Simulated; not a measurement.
Program: an electronic-structure code. Geometries: PBE0-D4/def2-TZVP. ΔE: electronic, gas phase. CBS: MP2 limit from def2 TZ/QZ plus the TZ coupled-cluster correction, frozen cores. Functionals use def2-TZVPP. B3LYP here is the variant with VWN-RPA as its local correlation; programs differ in this. Elements past krypton have def2 core potentials. For Te outer-core shells are correlated without core-valence functions, which leaves a few kJ/mol of doubt a bond.

Consider the isomerisation: `C[SiH]1[O][Al]1[TeH]` → `[TeH]C1[O][AlH][SiH2]1`.

Q: Is it downhill or uphill in electronic energy at CCSD(T)/CBS, and by how much? (An estimate is asked.)

A: Computed: Uphill: ΔE = +251.6 kJ/mol.

Q: What do these levels give: ωB97X-V, B2PLYP, PBE, PBE0, B3LYP, CCSD(T)/def2-TZVPP? (An estimate is asked.)

A: the program gave: ωB97X-V 242.4, B2PLYP 257.1, PBE 248.0, PBE0 254.7, B3LYP 256.2, CCSD(T)/def2-TZVPP 250.1 kJ/mol.

Largest T1 diagnostic among the species: 0.015.

In def2-TZVPP, CCSD(T) changes the Hartree–Fock value by −16.1 kJ/mol (the triples alone add −2.8 kJ/mol) and MP2 changes it by −7.3 kJ/mol. From PBE to PBE0 (25 % exact exchange), in def2-TZVPP and without D4, ΔE moves by +6.7 kJ/mol. The D4 term adds −11.6 kJ/mol with B3LYP and −5.7 kJ/mol with PBE0; it sums over pairs of atoms, weighted by their polarisabilities, and B3LYP, whose exchange is more repulsive, gets the larger term.

Wall times of runs on species here (10 atoms): PBE0-D4/def2-TZVPP single point (2 runs), 4.5 to 4.9 s each; wB97X-V/def2-TZVPP single point (2 runs), 12 to 13 s each; PBE0-D4/def2-TZVP relaxation (2 runs), 35 to 71 s each; CCSD(T)/def2-TZVPP single point (2 runs), 5 to 5.2 min each. They ran on 4 threads of Arm Neoverse V1. The hosts were shared with other jobs. The program was a development build.
